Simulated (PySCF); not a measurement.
Computed with ωB97X-D3(BJ)/def2-TZVP // PBE0-D3(BJ)/def2-TZVP run with PySCF.

```python
import json, numpy as np
from pyscf import gto, dft
from fastk import lowrank_exchange
atoms = """
C      2.778065     0.243590     0.104443
C      1.493286     0.168382     0.281203
C      0.211896     0.094342     0.511558
O     -0.733691     0.498950    -0.384725
Si    -2.238386    -0.181370    -0.484577
H      3.343644    -0.583855    -0.315410
H      3.334624     1.140388     0.364073
H     -0.153412    -0.277052     1.468676
H     -2.820703    -0.308721     0.878901
H     -2.173586    -1.530492    -1.103146
H     -3.041734     0.735834    -1.320997
"""
def scf(charge, spin, dm0=None):
    mol = gto.M(atom=atoms, basis='def2-tzvp', ecp={}, charge=charge, spin=spin, verbose=4, max_memory=5040)
    mf = dft.KS(mol, xc='wb97x-d3bj').density_fit(auxbasis="def2-universal-jkfit")
    mf.grids.level = 3
    mf.conv_tol = 1e-8
    mf.max_cycle = 60
    mf.kernel(dm0)
    if not mf.converged:
        mf = mf.newton().run(mf.mo_coeff, mf.mo_occ).undo_soscf()
    return mf
mf = scf(0, 0)
lowrank_exchange(mf)  # same exchange matrices as the stock routine, built faster for response steps
e, occ = np.ravel(mf.mo_energy), np.ravel(mf.mo_occ)
ev = 27.211386245988
occupied, empty = np.sort(e[occ > 0]) * ev, np.sort(e[occ == 0]) * ev
print("highest occupied levels (eV):", np.round(occupied[-6:], 3))
print("lowest empty levels (eV):", np.round(empty[:6], 3))
res = dict(converged=bool(mf.converged), energy=mf.e_tot, dispersion=float(mf.get_dispersion()) if mf.do_disp() else 0.0, nlc=bool(mf.do_nlc()), nao=mf.mol.nao, cycles=mf.cycles,
           occupied=occupied[-8:].tolist(), empty=empty[:8].tolist(), dipole=mf.dip_moment().tolist(), s2=float(mf.spin_square()[0]),
           mulliken=mf.mulliken_pop(verbose=3)[1].tolist(), meta_lowdin=mf.mulliken_meta(verbose=3)[1].tolist())
mf.grids = dft.gen_grid.Grids(mf.mol).set(level=1).build()  # coarser grid for the response steps
for singlet, n in ((True, 6), (False, 3)):
    td = mf.TDA(); td.singlet = singlet; td.nstates = n; td.conv_tol = 1e-4; td.kernel(); td.analyze(verbose=3)
    res["singlets" if singlet else "triplets"] = dict(e=(td.e * ev).tolist(), converged=np.ravel(td.converged).tolist(), f=td.oscillator_strength().tolist() if singlet else None)
dm = mf.make_rdm1()
res["vertical"] = []
for charge, spin in [(1, 1)]:
    ion = scf(charge, spin, np.array([dm / 2, dm / 2]) if dm.ndim == 2 else dm.sum(0))
    res["vertical"].append(dict(charge=charge, spin=spin, energy=ion.e_tot, converged=bool(ion.converged), s2=float(ion.spin_square()[0]), homo=float(np.ravel(ion.mo_energy)[np.ravel(ion.mo_occ) > 0].max() * ev)))
json.dump(res, open("result.json", "w"))
```

Output (fastk is a local helper that only speeds up exchange builds; the second block of atomic charges is the meta-Löwdin one):

```
nuclear repulsion = 200.324909515569
number of shells = 81
number of NR pGTOs = 295
number of NR cGTOs = 197
basis = def2-tzvp
ecp = {}

******** <class 'pyscf.df.df_jk.DFRKS'> ********
method = DFRKS
initial guess = minao
damping factor = 0
level_shift factor = 0
DIIS = <class 'pyscf.scf.diis.CDIIS'>
diis_start_cycle = 1
diis_space = 8
diis_damp = 0
SCF conv_tol = 1e-08
SCF conv_tol_grad = None
SCF max_cycles = 60
direct_scf = False
XC library pyscf.dft.libxc version 7.1.2
    S. Lehtola, C. Steigemann, M. J. T. Oliveira, and M. A. L. Marques,  SoftwareX 7, 1–5 (2018)
XC functionals = wb97x-d3bj
    N. Mardirossian and M. Head-Gordon,  Phys. Chem. Chem. Phys. 16, 9904–9924 (2014)
radial grids:
    Treutler-Ahlrichs [JCP 102, 346 (1995); DOI:10.1063/1.469408] (M4) radial grids

becke partition: Becke, JCP 88, 2547 (1988); DOI:10.1063/1.454033
grids dens level: 3
symmetrized grids: False
small_rho_cutoff = 0
Initial guess from minao.
tot grids = 134464
******** <class 'pyscf.df.df.DF'> ********
auxbasis = def2-universal-jkfit
Create RSH-DF object <pyscf.df.df.DF object at 0xed396ec0b90> for omega=0.3
******** <class 'pyscf.df.df.DF'> ********
auxbasis = auxmol.basis = def2-universal-jkfit
Calc dispersion correction with DFTD3.
Parameters: xc=wb97x, version=d3bj, atm=False
init E= -483.349677970818
  HOMO = -0.256753467140094  LUMO = -0.0403928684507662  gap/eV = 5.88747
cycle= 1 E= -482.696243600054  delta_E= 0.653  |g|= 0.618  |ddm|= 2.63
  HOMO = -0.286885114178538  LUMO = 0.0617446753392616  gap/eV = 9.48670
cycle= 2 E= -482.697594010304  delta_E= -0.00135  |g|= 0.674  |ddm|= 0.886
  HOMO = -0.339718875438206  LUMO = 0.056900638518519  gap/eV = 10.79257
cycle= 3 E= -482.771726164886  delta_E= -0.0741  |g|= 0.0575  |ddm|= 0.495
  HOMO = -0.339017150739181  LUMO = 0.0597795162258226  gap/eV = 10.85181
cycle= 4 E= -482.772386027024  delta_E= -0.00066  |g|= 0.0311  |ddm|= 0.0778
  HOMO = -0.338978720216716  LUMO = 0.0610298410486557  gap/eV = 10.88479
cycle= 5 E= -482.772613084929  delta_E= -0.000227  |g|= 0.00727  |ddm|= 0.0279
  HOMO = -0.338965634105769  LUMO = 0.0608376113435528  gap/eV = 10.87920
cycle= 6 E= -482.772626181349  delta_E= -1.31e-05  |g|= 0.00127  |ddm|= 0.00776
  HOMO = -0.339062922004494  LUMO = 0.0608261970798701  gap/eV = 10.88154
cycle= 7 E= -482.772626747729  delta_E= -5.66e-07  |g|= 0.000324  |ddm|= 0.00245
  HOMO = -0.339015220334211  LUMO = 0.0608548070985119  gap/eV = 10.88102
cycle= 8 E= -482.772626800355  delta_E= -5.26e-08  |g|= 0.000119  |ddm|= 0.000848
  HOMO = -0.339042993286  LUMO = 0.0608475175305184  gap/eV = 10.88158
cycle= 9 E= -482.772626805109  delta_E= -4.75e-09  |g|= 4.8e-05  |ddm|= 0.000225
  HOMO = -0.339032718713341  LUMO = 0.0608490959893539  gap/eV = 10.88134
Extra cycle  E= -482.772626805458  delta_E= -3.5e-10  |g|= 4.68e-05  |ddm|= 8.95e-05
converged SCF energy = -482.772626805458
highest occupied levels (eV): [-14.506 -13.085 -12.263 -11.769 -10.495  -9.226]
lowest empty levels (eV): [1.656 2.628 2.821 3.57  3.705 3.761]
Calc dispersion correction with DFTD3.
Parameters: xc=wb97x, version=d3bj, atm=False
Dipole moment(X, Y, Z, Debye): -0.10606, -0.57908,  0.53289
 ** Mulliken atomic charges  **
charge of    0C =     -0.25211
charge of    1C =     -0.04549
charge of    2C =     -0.01529
charge of    3O =     -0.31607
charge of    4Si =      0.34509
charge of    5H =      0.14066
charge of    6H =      0.14086
charge of    7H =      0.12395
charge of    8H =     -0.04686
charge of    9H =     -0.04307
charge of   10H =     -0.03167
 ** Mulliken atomic charges  **
charge of    0C =     -0.26184
charge of    1C =     -0.02569
charge of    2C =      0.04334
charge of    3O =     -0.57577
charge of    4Si =      0.79169
charge of    5H =      0.13562
charge of    6H =      0.13578
charge of    7H =      0.11812
charge of    8H =     -0.12928
charge of    9H =     -0.12616
charge of   10H =     -0.10580
tot grids = 41968

******** <class 'pyscf.tdscf.rks.TDA'> for <class 'pyscf.df.df_jk.DFRKS'> ********
nstates = 6 singlet
deg_eia_thresh = 1.000e-03
wfnsym = None
conv_tol = 0.0001
eigh lindep = 1e-12
eigh level_shift = 0
eigh max_cycle = 100

Excitation energies (eV)
[5.04729309 6.96236198 7.17302818 7.40414296 7.97791034 8.12829733]

** Singlet excitation energies and oscillator strengths **
Excited State   1:      5.04729 eV    245.64 nm  f=0.0004
Excited State   2:      6.96236 eV    178.08 nm  f=0.0003
Excited State   3:      7.17303 eV    172.85 nm  f=0.0132
Excited State   4:      7.40414 eV    167.45 nm  f=0.2963
Excited State   5:      7.97791 eV    155.41 nm  f=0.3869
Excited State   6:      8.12830 eV    152.53 nm  f=0.6765

******** <class 'pyscf.tdscf.rks.TDA'> for <class 'pyscf.df.df_jk.DFRKS'> ********
nstates = 3 triplet
deg_eia_thresh = 1.000e-03
wfnsym = None
conv_tol = 0.0001
eigh lindep = 1e-12
eigh level_shift = 0
eigh max_cycle = 100

Excitation energies (eV)
[4.54624436 4.68328466 4.79693396]

** Triplet excitation energies and oscillator strengths **
Excited State   1:      4.54624 eV    272.72 nm  f=0.0000
Excited State   2:      4.68328 eV    264.74 nm  f=0.0000
Excited State   3:      4.79693 eV    258.47 nm  f=0.0000

nuclear repulsion = 200.324909515569
number of shells = 81
number of NR pGTOs = 295
number of NR cGTOs = 197
basis = def2-tzvp
ecp = {}

******** <class 'pyscf.df.df_jk.DFUKS'> ********
method = DFUKS
initial guess = minao
damping factor = 0
level_shift factor = 0
DIIS = <class 'pyscf.scf.diis.CDIIS'>
diis_start_cycle = 1
diis_space = 8
diis_damp = 0
SCF conv_tol = 1e-08
SCF conv_tol_grad = None
SCF max_cycles = 60
direct_scf = False
number electrons alpha = 23  beta = 22
XC library pyscf.dft.libxc version 7.1.2
    S. Lehtola, C. Steigemann, M. J. T. Oliveira, and M. A. L. Marques,  SoftwareX 7, 1–5 (2018)
XC functionals = wb97x-d3bj
    N. Mardirossian and M. Head-Gordon,  Phys. Chem. Chem. Phys. 16, 9904–9924 (2014)
radial grids:
    Treutler-Ahlrichs [JCP 102, 346 (1995); DOI:10.1063/1.469408] (M4) radial grids

becke partition: Becke, JCP 88, 2547 (1988); DOI:10.1063/1.454033
grids dens level: 3
symmetrized grids: False
small_rho_cutoff = 0
tot grids = 134464
******** <class 'pyscf.df.df.DF'> ********
auxbasis = def2-universal-jkfit
Create RSH-DF object <pyscf.df.df.DF object at 0xed3655a4850> for omega=0.3
******** <class 'pyscf.df.df.DF'> ********
auxbasis = auxmol.basis = def2-universal-jkfit
Calc dispersion correction with DFTD3.
Parameters: xc=wb97x, version=d3bj, atm=False
init E= -482.772626805458
  alpha nocc = 23  HOMO = -0.339043610640289  LUMO = 0.0608476287096554
  beta  nocc = 22  HOMO = -0.385669859621736  LUMO = -0.339043610640282

WARN: HOMO -0.339043610640289 >= LUMO -0.339043610640282

cycle= 1 E= -482.390998960995  delta_E= 0.382  |g|= 0.267  |ddm|= 0.553
  alpha nocc = 23  HOMO = -0.617138527095022  LUMO = -0.212822293644902
  beta  nocc = 22  HOMO = -0.616830027803972  LUMO = -0.424112224662224
  HOMO = -0.616830027804  LUMO = -0.424112224662  gap/eV = 5.24412
cycle= 2 E= -482.414095976395  delta_E= -0.0231  |g|= 0.241  |ddm|= 0.585
  alpha nocc = 23  HOMO = -0.603105939812727  LUMO = -0.170024883056676
  beta  nocc = 22  HOMO = -0.608717894663942  LUMO = -0.344709589222099
  HOMO = -0.603105939813  LUMO = -0.344709589222  gap/eV = 7.03132
cycle= 3 E= -482.440277544192  delta_E= -0.0262  |g|= 0.0373  |ddm|= 0.156
  alpha nocc = 23  HOMO = -0.598698901056398  LUMO = -0.153579333855539
  beta  nocc = 22  HOMO = -0.606234070983475  LUMO = -0.329933183910335
  HOMO = -0.598698901056  LUMO = -0.32993318391  gap/eV = 7.31349
cycle= 4 E= -482.441146972664  delta_E= -0.000869  |g|= 0.0147  |ddm|= 0.0496
  alpha nocc = 23  HOMO = -0.597187585624021  LUMO = -0.152921908505711
  beta  nocc = 22  HOMO = -0.605031056099891  LUMO = -0.324770908911752
  HOMO = -0.597187585624  LUMO = -0.324770908912  gap/eV = 7.41284
cycle= 5 E= -482.441398522878  delta_E= -0.000252  |g|= 0.00459  |ddm|= 0.0259
  alpha nocc = 23  HOMO = -0.597752113633078  LUMO = -0.153125222997765
  beta  nocc = 22  HOMO = -0.605679745838977  LUMO = -0.323905875760012
  HOMO = -0.597752113633  LUMO = -0.32390587576  gap/eV = 7.45174
cycle= 6 E= -482.441460773848  delta_E= -6.23e-05  |g|= 0.00245  |ddm|= 0.00996
  alpha nocc = 23  HOMO = -0.597780624190806  LUMO = -0.153229383606465
  beta  nocc = 22  HOMO = -0.605791488129164  LUMO = -0.323678150804184
  HOMO = -0.597780624191  LUMO = -0.323678150804  gap/eV = 7.45871
cycle= 7 E= -482.441476053491  delta_E= -1.53e-05  |g|= 0.00156  |ddm|= 0.00444
  alpha nocc = 23  HOMO = -0.597869275846317  LUMO = -0.153305832380276
  beta  nocc = 22  HOMO = -0.605933201719714  LUMO = -0.323567791987756
  HOMO = -0.597869275846  LUMO = -0.323567791988  gap/eV = 7.46412
cycle= 8 E= -482.441481482176  delta_E= -5.43e-06  |g|= 0.000935  |ddm|= 0.00272
  alpha nocc = 23  HOMO = -0.597887590833386  LUMO = -0.153330009021403
  beta  nocc = 22  HOMO = -0.606014715570964  LUMO = -0.323568538975728
  HOMO = -0.597887590833  LUMO = -0.323568538976  gap/eV = 7.46460
cycle= 9 E= -482.441483812302  delta_E= -2.33e-06  |g|= 0.000571  |ddm|= 0.0017
  alpha nocc = 23  HOMO = -0.597923900166675  LUMO = -0.153289498713171
  beta  nocc = 22  HOMO = -0.60607767350862  LUMO = -0.32356739295065
  HOMO = -0.597923900167  LUMO = -0.323567392951  gap/eV = 7.46562
cycle= 10 E= -482.441485301994  delta_E= -1.49e-06  |g|= 0.000322  |ddm|= 0.00169
  alpha nocc = 23  HOMO = -0.597912047575093  LUMO = -0.153301168403281
  beta  nocc = 22  HOMO = -0.606053454171277  LUMO = -0.323551369857206
  HOMO = -0.597912047575  LUMO = -0.323551369857  gap/eV = 7.46573
cycle= 11 E= -482.441485808734  delta_E= -5.07e-07  |g|= 0.000154  |ddm|= 0.00106
  alpha nocc = 23  HOMO = -0.59791206236265  LUMO = -0.153279783334014
  beta  nocc = 22  HOMO = -0.606045968662567  LUMO = -0.323524039892895
  HOMO = -0.597912062363  LUMO = -0.323524039893  gap/eV = 7.46648
cycle= 12 E= -482.441485931152  delta_E= -1.22e-07  |g|= 5.63e-05  |ddm|= 0.000655
  alpha nocc = 23  HOMO = -0.597921731765777  LUMO = -0.153299948525977
  beta  nocc = 22  HOMO = -0.606043989621607  LUMO = -0.323538201953717
  HOMO = -0.597921731766  LUMO = -0.323538201954  gap/eV = 7.46636
cycle= 13 E= -482.441485939757  delta_E= -8.6e-09  |g|= 2.51e-05  |ddm|= 0.00016
  alpha nocc = 23  HOMO = -0.597917487744525  LUMO = -0.153298992919346
  beta  nocc = 22  HOMO = -0.606040171702273  LUMO = -0.32353284860671
  HOMO = -0.597917487745  LUMO = -0.323532848607  gap/eV = 7.46639
Extra cycle  E= -482.441485941037  delta_E= -1.28e-09  |g|= 1.71e-05  |ddm|= 4.99e-05
converged SCF energy = -482.441485941037  <S^2> = 0.75730417  2S+1 = 2.0072909
```

Cost: very roughly 4 core-minutes.
